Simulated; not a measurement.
Reactions of `[OH][Hf]([OH])([Cl])[Cl]`.

Isolated molecules relaxed with PBE0-D4/def2-TZVP; ΔE leaves out vibrations. CCSD(T)/CBS is the MP2 limit (def2-TZVPP, def2-QZVPP) plus CCSD(T) − MP2 in def2-TZVPP, frozen cores. This one scheme is used for every species. Elements past krypton have def2 core potentials. For Hf, Sc outer-core shells are correlated without core-valence functions, which leaves a few kJ/mol of doubt a bond. Scalar relativity is left out up to krypton. One conformer a species, not always the lowest.

Order these by ΔE at CCSD(T)/CBS, lowest first. (Best estimate.)
A. `[OH][Hf]([OH])([Cl])[Cl]` + H₂S → `[OH][Hf]([OH])([SH])[Cl]` + HCl
B. `[OH][Hf]([OH])([Cl])[Cl]` + H–F → `[OH][Hf]([F])([Cl])[Cl]` + H₂O
C. `[OH][Hf]([OH])([Cl])[Cl]` + `[F][Sc]([F])[F]` → `[OH][Hf]([OH])([F])[Cl]` + `[F][Sc]([F])[Cl]`
D. `[OH][Hf]([OH])([Cl])[Cl]` + CH₃NH₂ → `C[NH][Hf]([OH])([Cl])[Cl]` + H₂O
E. `[OH][Hf]([OH])([Cl])[Cl]` + HCl → `[OH][Hf]([Cl])([Cl])[Cl]` + H₂O
F. `[OH][Hf]([OH])([Cl])[Cl]` + H₂O → `[OH][Hf]([OH])([OH])[Cl]` + HCl
G. `[OH][Hf]([OH])([Cl])[Cl]` + `CNCC=S` → `C[NH][Hf]([OH])([Cl])[Cl]` + `OCC=S`

B (-0.41 eV), E (-0.29 eV), C (-0.06 eV), F (+0.40 eV), D (+0.60 eV), A (+0.71 eV), G (+0.81 eV).

Largest T1 diagnostic: 0.017, for `[F][Sc]([F])[F]`.

Wall-clock times of runs on species here: PBE0-D4/def2-TZVP vibrational analysis (15 runs), 0.8 s to 2.5 min each. They ran on 2 to 4 threads of various AMD EPYC and Arm Neoverse processors (where recorded), plus one NVIDIA H100 GPU for one of the runs. Some shared hosts and GPUs; development build.
